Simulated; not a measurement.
The gradient vanishes at this geometry of CH4NSi (charge +1).

```xyz
7

C      0.0673     0.3396    -0.0615
Si     1.7178     0.1118    -0.9714
N     -1.0503    -0.3207     0.0405
H      0.0257     1.3450     0.4010
H      2.2721    -0.2733     0.4050
H     -1.1682    -1.2599    -0.3444
H     -1.8646     0.0575     0.5309
```
Charge +1, spin multiplicity 1.

A frequency calculation with PBE/def2-TZVP, restricted follows. What does it show?

Minimum. Harmonic wavenumbers (cm⁻¹): 249, 332, 406, 512, 746, 785 (the lowest ones). Another start of this set ends 54.8 kJ/mol lower at this level ([NH+]#C[SiH3]; C3v).
